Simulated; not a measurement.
Computed with an electronic-structure code on PBE0-D4/def2-TZVP structures; ΔE is electronic, products minus reactants. CBS: MP2 limit from def2 TZ/QZ plus the TZ coupled-cluster correction, frozen cores. Elements past krypton have def2 core potentials. For Sn outer-core shells are correlated without core-valence functions, which leaves a few kJ/mol of doubt a bond. Each species was taken in one conformer, which may not be the lowest.

Reaction (formal exchange of groups at the Sn–Si bond): `C[SiH2][SnH2][CH3]` + `C#CCOCC` → `CC[O][SnH2][CH3]` + `C#CC[SiH2]C`

`C[SiH2][SnH2][CH3]`:

```xyz
14

C    -0.673    1.967    0.953
Si   -0.435    0.190    1.515
Sn    1.010   -1.129   -0.144
C     0.124   -1.129   -2.102
H    -1.160    2.002   -0.025
H    -1.296    2.517    1.662
H     0.287    2.480    0.872
H    -1.759   -0.484    1.637
H     0.201    0.161    2.863
H     2.573   -0.434   -0.266
H     1.215   -2.754    0.361
H    -0.865   -1.585   -2.063
H     0.029   -0.107   -2.469
H     0.749   -1.696   -2.793
```

`C#CCOCC`:

```xyz
14

C     2.566   -0.971   -1.176
C     1.787   -0.070   -1.029
C     0.837    1.027   -0.850
O    -0.467    0.606   -0.557
C    -0.585   -0.016    0.706
C    -2.027   -0.398    0.914
H     3.256   -1.771   -1.311
H     0.776    1.605   -1.775
H     1.216    1.699   -0.065
H    -0.247    0.679    1.490
H     0.063   -0.901    0.749
H    -2.153   -0.878    1.887
H    -2.670    0.483    0.877
H    -2.353   -1.095    0.140
```

`CC[O][SnH2][CH3]`:

Z-matrix (Å, degrees):
```
C
C 1 1.511
H 1 1.092 2 110.3
H 1 1.093 2 110.8 3 120.3
H 1 1.092 2 110.3 3 -119.5
O 2 1.406 1 109.2 3 59.7
H 2 1.102 1 109.4 3 -178.5
H 2 1.102 1 109.4 3 -62.0
Sn 6 1.972 2 119.7 1 180.0
C 9 2.124 6 103.1 2 -179.9
H 9 1.714 6 107.0 2 59.4
H 9 1.714 6 107.0 2 -59.1
H 10 1.090 9 110.7 6 -179.3
H 10 1.090 9 109.2 6 -59.0
H 10 1.090 9 109.3 6 60.4
```

`C#CC[SiH2]C`:

Cartesian coordinates in Å:
```
C -2.576 0.302 -0.540
C -1.527 0.807 -0.238
C -0.234 1.352 0.104
Si 1.148 0.125 -0.320
C 0.877 -1.500 0.554
H -3.513 -0.127 -0.802
H -0.186 1.584 1.174
H -0.054 2.288 -0.434
H 1.168 -0.063 -1.795
H 2.441 0.741 0.095
H 0.901 -1.370 1.639
H -0.095 -1.916 0.281
H 1.650 -2.223 0.282
```

```tsv
species	MP2/def2-QZVPP energy (Eh)
`C[SiH2][SnH2][CH3]`	-584.96611
`C#CCOCC`	-270.02167
`CC[O][SnH2][CH3]`	-409.09407
`C#CC[SiH2]C`	-445.92761
```

Q: Work out ΔE.

A: ΔE = (-409.09407) + (-445.92761) − (-584.96611) − (-270.02167) = -0.03390 Eh = -89.0 kJ/mol. CCSD(T)/CBS gives -81.9 kJ/mol.

Largest T1 diagnostic among the species: 0.012.

Wall times of runs on species here (13 to 15 atoms): MP2/def2-QZVPP single point (4 runs), 3.7 to 29 s each on 2 to 4 threads, plus one NVIDIA H100 GPU for 2 of the runs; PBE0-D4/def2-TZVP relaxation (4 runs), 21 to 60 s each on 2 to 4 threads, plus one NVIDIA H100 GPU for 2 of the runs; PBE0-D4/def2-TZVP vibrational analysis, 3.2 min on 4 threads. They ran on AMD EPYC 7R13 or Arm Neoverse V1 (where recorded). Some hosts and some GPUs were shared with other jobs. The program was a development build.
